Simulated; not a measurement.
Conformer energy: PBE against PBE0 for 22 period-3 main-group species (kcal/mol; each level at its own relaxed geometries; where no basis is named, def2-TZVP; DFT functionals carry a dispersion term only where D3 is named).

```tsv
species	quantity	PBE	PBE0	PBE − PBE0
H6O2Si2 (SMILES O[SiH2][SiH2]O), singlet	O[SiH2][SiH2]O (C2) above O[SiH2][SiH2]O (C2) [another conformation, O–Si–Si–O torsions 168° against 70°]	-0.1	0.3	-0.4
C2H9NSi (SMILES C[C@H](N)[SiH3]), singlet	C[C@H](N)[SiH3] (C1) above C[C@H](N)[SiH3] (C1) [another conformation, C–C–N–H torsions 64/178° against 58/60°]	0.0	0.3	-0.3
H8O2Si3 (SMILES O[SiH2][SiH2][SiH2]O), singlet	O[SiH2][SiH2][SiH2]O (C1) above O[SiH2][SiH2][SiH2]O (C1) [sorted bond angles differing by up to 8°; O–Si–Si–Si torsions 59/179° against 30/42°]	3.4	3.5	-0.2
H8O3Si3 (SMILES O[SiH2][Si](O)(O)[SiH3]), singlet	O[SiH2][Si](O)(O)[SiH3] (C1) above O[SiH2][Si](O)(O)[SiH3] (C1) [another conformation, O–Si–Si–Si torsions 94° against 134°]	0.7	1.0	-0.2
C2H10OSi2 (SMILES OCC([SiH3])[SiH3]), singlet	OCC([SiH3])[SiH3] (C1) above OCC([SiH3])[SiH3] (C1) [another conformation, O–C–C–Si torsions 48/77° against 50/174°]	0.5	0.6	-0.2
H8OSi3 (SMILES O[SiH2][SiH2][SiH3]), singlet	O[SiH2][SiH2][SiH3] (C1) above O[SiH2][SiH2][SiH3] (C1) [another conformation, H–O–Si–Si torsions 61° against 178°]	0.0	0.2	-0.2
H6S2Si2 (SMILES [SiH3]S[SiH2]S), singlet	[SiH3]S[SiH2]S (C1) above [SiH3]S[SiH2]S (C1) [another conformation, H–S–Si–S torsions 89° against 59°]	1.0	1.1	-0.1
C2H7NSi (SMILES C=C[SiH2]N), singlet	C=C[SiH2]N (C1) above C=C[SiH2]N (C1) [another conformation, C–C–Si–N torsions 11° against 124°]	0.2	0.3	0.0
SiF2(OH)2, singlet	O[Si](O)(F)F (C2) above O[Si](O)(F)F (C1) [another conformation, H–O–Si–O torsions 61° against 38/166°]	0.4	0.5	0.0
Cl2H6Si3 (SMILES [SiH3][Si@H](Cl)[SiH2]Cl), singlet	[SiH3][Si@H](Cl)[SiH2]Cl (C1) above [SiH3][Si@H](Cl)[SiH2]Cl (C1) [another conformation, Cl–Si–Si–Si torsions 177° against 59°]	0.5	0.6	0.0
F2H6Si3 (SMILES F[SiH2][Si@@H](F)[SiH3]), singlet	F[SiH2][Si@H](F)[SiH3] (C1) above F[SiH2][Si@@H](F)[SiH3] (C1) [another conformation, F–Si–Si–Si torsions 171° against 47°]	0.2	0.2	0.0
FH5O2Si2 (SMILES O[SiH2][Si@H](O)F), singlet	O[SiH2][Si@H](O)F (C1) above O[SiH2][Si@H](O)F (C1) [another conformation, F–Si–O–H torsions 68° against 92°]	0.4	0.3	0.0
C2H11NSi2 (SMILES C[SiH2][SiH2]CN), singlet	C[SiH2][SiH2]CN (C1) above C[SiH2][SiH2]CN (C1) [another conformation, C–Si–Si–C torsions 168° against 41°]	0.3	0.4	0.0
C2H9ClSi2 (SMILES C[SiH2][Si@@H](C)Cl), singlet	C[SiH2][Si@@H](C)Cl (C1) above C[SiH2][Si@@H](C)Cl (C1) [another conformation, C–Si–Si–C torsions 64° against 174°]	0.2	0.2	0.0
C3H10Al2 (SMILES C[CH2][AlH][CH2][AlH2]), singlet	C[CH2][AlH][CH2][AlH2] (C1) above C[CH2][AlH][CH2][AlH2] (C1) [another conformation, C–Al–C–C torsions 175° against 3°]	0.2	0.2	0.0
C2H6Cl2Si (SMILES ClCC[SiH2]Cl), singlet	ClCC[SiH2]Cl (Cs) above ClCC[SiH2]Cl (C1) [another conformation, C–C–Si–Cl torsions 180° against 61°]	0.6	0.6	0.0
C2H12Si3 (SMILES C[Si@@H]([SiH3])C[SiH3]), singlet	C[Si@@H]([SiH3])C[SiH3] (C1) above C[Si@@H]([SiH3])C[SiH3] (C1) [another conformation, Si–C–Si–Si torsions 58° against 173°]	0.4	0.3	0.0
CH6F2Si2 (SMILES F[SiH2][C@H](F)[SiH3]), singlet	F[SiH2][C@H](F)[SiH3] (C1) above F[SiH2][C@H](F)[SiH3] (C1) [another conformation, F–C–Si–F torsions 176° against 77°]	0.4	0.4	0.0
C2H8AlN (SMILES C[CH2][AlH][NH2]), singlet	C[CH2][AlH][NH2] (C1) above C[CH2][AlH][NH2] (Cs) [another conformation, C–C–Al–N torsions 156° against 0°]	0.3	0.3	0.0
C2H8F2Si2 (SMILES C[Si@@H](F)[Si@@H](C)F), singlet	C[Si@@H](F)[Si@@H](C)F (C2) above C[Si@@H](F)[Si@@H](C)F (C2) [another conformation, C–Si–Si–C torsions 63° against 163°]	0.2	0.2	0.0
ClH5O2Si2 (SMILES O[Si@H](Cl)O[SiH3]), singlet	O[Si@H](Cl)O[SiH3] (C1) above O[Si@H](Cl)O[SiH3] (C1) [another conformation, O–Si–O–Si torsions 47° against 153°]	0.2	0.2	+0.1
C2H9FSi2 (SMILES C[Si@H]([SiH3])CF), singlet	C[Si@H]([SiH3])CF (C1) above C[Si@H]([SiH3])CF (C1) [another conformation, F–C–Si–Si torsions 53° against 179°]	0.6	0.5	+0.1
```

Over these rows PBE lies above PBE0 in 2 and below it in 7. Mean signed difference -0.07 kcal/mol (median -0.02), mean absolute 0.10 kcal/mol. Range: -0.4 (H6O2Si2 (SMILES O[SiH2][SiH2]O), singlet) to +0.1 (ClH5O2Si2 (SMILES O[Si@H](Cl)O[SiH3]), singlet); nearest: C2H7NSi (SMILES C=C[SiH2]N), singlet; SiF2(OH)2, singlet; Cl2H6Si3 (SMILES [SiH3][Si@H](Cl)[SiH2]Cl), singlet; F2H6Si3 (SMILES F[SiH2][Si@@H](F)[SiH3]), singlet; FH5O2Si2 (SMILES O[SiH2][Si@H](O)F), singlet; C2H11NSi2 (SMILES C[SiH2][SiH2]CN), singlet; C2H9ClSi2 (SMILES C[SiH2][Si@@H](C)Cl), singlet; C3H10Al2 (SMILES C[CH2][AlH][CH2][AlH2]), singlet; C2H6Cl2Si (SMILES ClCC[SiH2]Cl), singlet; C2H12Si3 (SMILES C[Si@@H]([SiH3])C[SiH3]), singlet; CH6F2Si2 (SMILES F[SiH2][C@H](F)[SiH3]), singlet; C2H8AlN (SMILES C[CH2][AlH][NH2]), singlet; C2H8F2Si2 (SMILES C[Si@@H](F)[Si@@H](C)F), singlet.

Energies are electronic, between relaxed structures, without zero-point terms. PBE0 is itself an approximate functional, so these are differences between two approximations. How the rows were picked: each rests on the lowest structure that PBE0 found for a species, and only if it has the bonds drawn (isomer and cluster sets apart). 191 such values of this class stand on points that pass the checks (modes over 15 cm⁻¹, clear bonding, no singlet with degenerate open orbitals and, where defined, T1 under 0.022 for singlets or 0.03 for open shells and <S²> within 0.1 of the pure value); species with a large T1 in CCSD(T) are not taken. For 182 of them PBE reaches like points (same bonds, angles within 12°, torsions within 30°, angle sums at three-coordinate atoms within 8°) that pass too; the other 9 are left out, so the spread may be understated. These 22, one a species, are a random draw from those not tabulated elsewhere. Differences are taken before rounding.
